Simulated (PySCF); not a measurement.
The aim was a calculation of C4H8O2, singlet, at a GFN2-xTB geometry with PySCF with TPSS/3-21G.

The PySCF input:
```python
from pyscf import gto, scf, dft

mol = gto.Mole()
mol.atom = '''
    C     1.247602    0.545664   -0.003314
    C     0.930822   -0.856959    0.503451
    O    -0.159910   -1.431509   -0.194484
    C    -1.079178   -0.471116   -0.683883
    C    -1.099246    0.782410    0.183746
    O     0.159910    1.431509    0.194484
    H     2.096931    0.966806    0.539985
    H     1.501618    0.498592   -1.072649
    H     1.784703   -1.521487    0.351185
    H     0.705205   -0.813945    1.579306
    H    -0.818025   -0.196019   -1.716519
    H    -2.060881   -0.950849   -0.687076
    H    -1.820753    1.505531   -0.204094
    H    -1.388798    0.511371    1.209863
'''
mol.basis = '3-21g'
mol.charge = 0
mol.spin = 0
mol.verbose = 4
mol.build()

mf = dft.RKS(mol)
mf.xc = 'tpss'
mf.disp = 'd3-bj'
mf.kernel()
```

The log (banner, timings and long lists left out):

```
basis = 3-21g
ecp = {}

******** <class 'pyscf.dft.rks.RKS'> ********
method = RKS
initial guess = minao
damping factor = 0
level_shift factor = 0
DIIS = <class 'pyscf.scf.diis.CDIIS'>
diis_start_cycle = 1
diis_space = 8
diis_damp = 0
SCF conv_tol = 1e-09
SCF conv_tol_grad = None
SCF max_cycles = 50
direct_scf = True
direct_scf_tol = 1e-13
XC library pyscf.dft.libxc version 7.1.2
    S. Lehtola, C. Steigemann, M. J. T. Oliveira, and M. A. L. Marques,  SoftwareX 7, 1–5 (2018)
XC functionals = tpss
    J. Tao, J. P. Perdew, V. N. Staroverov, and G. E. Scuseria,  Phys. Rev. Lett. 91, 146401 (2003)
    J. P. Perdew, J. Tao, V. N. Staroverov, and G. E. Scuseria,  J. Chem. Phys. 120, 6898 (2004)
    J. Tao, J. P. Perdew, V. N. Staroverov, and G. E. Scuseria,  Phys. Rev. Lett. 91, 146401 (2003)
    J. P. Perdew, J. Tao, V. N. Staroverov, and G. E. Scuseria,  J. Chem. Phys. 120, 6898 (2004)
radial grids:
    Treutler-Ahlrichs [JCP 102, 346 (1995); DOI:10.1063/1.469408] (M4) radial grids

becke partition: Becke, JCP 88, 2547 (1988); DOI:10.1063/1.454033
pruning grids: <function nwchem_prune>
grids dens level: 3
symmetrized grids: False
atomic radii adjust function: <function treutler_atomic_radii_adjust>
small_rho_cutoff = 0
Set gradient conv threshold to 3.16228e-05
Initial guess from minao.
tot grids = 163104
Traceback (most recent call last):
  File "input.py", line 29, in <module>
  File "<string>", line 2, in kernel
  File "site-packages/pyscf/scf/hf.py", line 2099, in scf
  File "site-packages/pyscf/scf/hf.py", line 133, in kernel
  File "site-packages/pyscf/scf/hf.py", line 311, in energy_tot
  File "site-packages/pyscf/scf/dispersion.py", line 256, in check_disp
ValueError: Unknown dispersion version d3-bj.
```

Q: Diagnose this run.

A: The dispersion key is misspelt. The program stops before any SCF cycle: `ValueError: Unknown dispersion version d3-bj.`. Mend: drop it, as the mended run does, or spell it d3bj.
```diff
 mf.xc = 'tpss'
-mf.disp = 'd3-bj'
 mf.kernel()
```
The mended run converges to -306.00008 Eh.
